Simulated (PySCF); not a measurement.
Choosing a molecule for a target property.

All species are isolated and taken at one optimised geometry, non-relativistic unless stated; the electronic structure was computed with PySCF and density fitting.

The conformers computed, where there is a choice (atom-mapped SMILES and torsion angles):
- `[O:1]=[CH:2][O:3][SiH2:4][CH2:5][F:6]`: O1–C2–O3–Si4 0°, C2–O3–Si4–C5 180°, O3–Si4–C5–F6 180°
- `[N:1]#[C:2][C@@:3]1([F:4])[C:5]([F:6])=[C:7]1[CH2:8][F:9]`: C5–C7–C8–F9 142°
- `[CH2:1]=[CH:2][C@@H:3]1[C@H:4]([SiH3:5])[P@H:6]1=[O:7]`: C1–C2–C3–C4 -144°
- `[O:1]=[C:2]([OH:3])[CH2:4][SiH2:5][F:6]`: O1–C2–C4–Si5 90°, C2–C4–Si5–F6 179°, H–O3–C2–O1 1°
- `[N:1]#[C:2][CH2:3][C:4]1([F:5])[C:6]([F:7])=[C:8]1[F:9]`: C2–C3–C4–F5 -178°

The conformers of `N#C[C@H]1CC[SiH2]SC1` aren't listed.

Question: Wanted: dipole moment between 2 D and 4 D (B3LYP/def2-SVPD) and smallest rotational constant above 1.1 GHz (GFN2-xTB), at GFN2-xTB geometries. Which candidate meets both?
A. `[H]/N=C\C#CC(F)=C(F)F`
B. `O=CO[SiH2]CF`
C. `N#C[C@@]1(F)C(F)=C1CF`
D. `C=C[C@@H]1[C@H]([SiH3])[P@H]1=O`
E. `O=C(O)C[SiH2]F`

Answer: B. Computed values:
| species | dipole moment | smallest rotational constant |
| --- | --- | --- |
| [H]/N=C\C#CC(F)=C(F)F | 0.89 D | 0.621 GHz |
| O=C(O)C[SiH2]F | 1.62 D | 1.324 GHz |
| O=CO[SiH2]CF | 2.18 D | 1.138 GHz |
| C=C[C@@H]1[C@H]([SiH3])[P@H]1=O | 3.64 D | 0.921 GHz |
| N#C[C@@]1(F)C(F)=C1CF | 4.79 D | 0.993 GHz |

Question: Wanted: lowest singlet excitation between 6 eV and 6.6 eV (TDDFT B3LYP/def2-SVPD) and electronic spatial extent ⟨r²⟩ about the centre of nuclear charge below 1400 bohr² (B3LYP/def2-SVPD), at GFN2-xTB geometries. Which candidate meets both?
A. `N#CCC1(F)C(F)=C1F`
B. `C(O[SiH2]CF)=O`
C. `C(=N/[H])/C#CC(=C(F)F)F`
D. `N#C[C@@]1(F)C(F)=C1CF`
E. `C=C[C@@H]1[C@H]([SiH3])[P@H]1=O`

Answer: D. Computed values:
| species | lowest singlet excitation | electronic spatial extent ⟨r²⟩ about the centre of nuclear charge |
| --- | --- | --- |
| C(=N/[H])/C#CC(=C(F)F)F | 4.19 eV | 1588 bohr² |
| C=C[C@@H]1[C@H]([SiH3])[P@H]1=O | 5.36 eV | 1285 bohr² |
| C(O[SiH2]CF)=O | 5.82 eV | 936 bohr² |
| N#C[C@@]1(F)C(F)=C1CF | 6.43 eV | 1171 bohr² |
| N#CCC1(F)C(F)=C1F | 6.73 eV | 1095 bohr² |

Question: Wanted: HOMO–LUMO gap between 6.3 eV and 7.5 eV (B3LYP/def2-SVPD) and HOMO energy below -7.7 eV (B3LYP/def2-SVPD), at GFN2-xTB geometries. Which candidate meets both?
A. `N#CCC1(F)C(F)=C1F`
B. `[SiH2]1CC[C@@H](CS1)C#N`
C. `C=C[C@@H]1[C@H]([SiH3])[P@H]1=O`
D. `O=C(O)C[SiH2]F`
E. `[H]/N=C\C#CC(F)=C(F)F`
F. `N#C[C@@]1(F)C(F)=C1CF`
G. `O=CO[SiH2]CF`

Answer: D. Computed values:
| species | HOMO–LUMO gap | HOMO energy |
| --- | --- | --- |
| [H]/N=C\C#CC(F)=C(F)F | 4.82 eV | -7.36 eV |
| C=C[C@@H]1[C@H]([SiH3])[P@H]1=O | 6.03 eV | -6.75 eV |
| [SiH2]1CC[C@@H](CS1)C#N | 6.56 eV | -6.93 eV |
| O=C(O)C[SiH2]F | 7.36 eV | -8.13 eV |
| N#C[C@@]1(F)C(F)=C1CF | 7.60 eV | -9.04 eV |
| O=CO[SiH2]CF | 7.73 eV | -8.51 eV |
| N#CCC1(F)C(F)=C1F | 7.87 eV | -8.64 eV |

Question: Wanted: lowest triplet excitation (Tamm–Dancoff) below 3.5 eV (TDA B3LYP/def2-SVPD) and static isotropic polarisability below 104 au (B3LYP/def2-SVPD), at GFN2-xTB geometries. Which candidate meets both?
A. `N#C[C@H]1CC[SiH2]SC1`
B. `O=[P@@H]1[C@H]([C@H]1C=C)[SiH3]`
C. `[H]/N=C\C#CC(F)=C(F)F`
D. `O=CO[SiH2]CF`

Answer: C. Computed values:
| species | lowest triplet excitation (Tamm–Dancoff) | static isotropic polarisability |
| --- | --- | --- |
| [H]/N=C\C#CC(F)=C(F)F | 2.91 eV | 79.5 au |
| O=[P@@H]1[C@H]([C@H]1C=C)[SiH3] | 4.05 eV | 102.1 au |
| N#C[C@H]1CC[SiH2]SC1 | 5.08 eV | 105.6 au |
| O=CO[SiH2]CF | 5.26 eV | 57.6 au |

Timing: 7 timed runs behind this (TDDFT B3LYP/def2-SVPD; inputs of 11 to 17 atoms) took 34 to 53 s of wall time each (median 42 s), on one thread of various AMD EPYC and Arm Neoverse processors (where recorded). Some hosts were shared with other jobs.
